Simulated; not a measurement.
Start from `[Cl][Ti]([Cl])([Cl])[Br]` and change one atom or group to get `[CH3][Ti]([Cl])([Cl])[Cl]`.

PBE0-D4/def2-TZVP geometries, multiplicity 1.

Scalar relativity is left out up to krypton.

```tsv
property	`[Cl][Ti]([Cl])([Cl])[Br]`
HOMO energy (B3LYP/def2-TZVPP) / eV	-8.89
HOMO–LUMO gap (B3LYP/def2-TZVPP) / eV	4.96
LUMO energy (PBE0/def2-TZVPP) / eV	-3.73
HOMO energy (ωB97M-V/def2-TZVPP) / eV	-11.30
HOMO–LUMO gap (ωB97M-V/def2-TZVPP) / eV	9.67
LUMO energy (PBE/def2-TZVPP) / eV	-4.52
```

Q: Give the same properties after the change, and the shifts. (Best estimate.)

A: the program gave:
| property | `[CH3][Ti]([Cl])([Cl])[Cl]` | shift |
| --- | --- | --- |
| HOMO energy (B3LYP/def2-TZVPP) / eV | -8.66 | 0.23 |
| HOMO–LUMO gap (B3LYP/def2-TZVPP) / eV | 5.32 | 0.36 |
| LUMO energy (PBE0/def2-TZVPP) / eV | -3.10 | 0.63 |
| HOMO energy (ωB97M-V/def2-TZVPP) / eV | -11.35 | -0.05 |
| HOMO–LUMO gap (ωB97M-V/def2-TZVPP) / eV | 10.47 | 0.80 |
| LUMO energy (PBE/def2-TZVPP) / eV | -4.09 | 0.43 |

With PBE0 the HOMO rises by 0.23 eV and the LUMO rises by 0.63 eV, so the gap widens by about 0.40 eV. PBE moves the HOMO by 0.49 eV and ωB97M-V by -0.05 eV. The zero-point energy changes by 87.9 kJ/mol with +9 modes.

B3LYP here is the variant with VWN-RPA as its local correlation; programs differ in this.

Spin–orbit coupling is left out; it splits and shifts lone-pair levels of the heavy atoms by tenths of an eV.

Wall-clock times of runs on species here (5 to 8 atoms): PBE0-D4/def2-TZVPP single point (2 runs), 4.3 to 5.5 s each; B97M-V/def2-TZVPP single point (2 runs), 8.5 to 11 s each; PBE0-D4/def2-TZVP relaxation (2 runs), 19 to 28 s each; PBE0-D4/def2-TZVP vibrational analysis (2 runs), 76 s to 2.2 min each. They ran on 4 threads of AMD EPYC 7R43 (where recorded). Some hosts were shared, and the program was a development build.
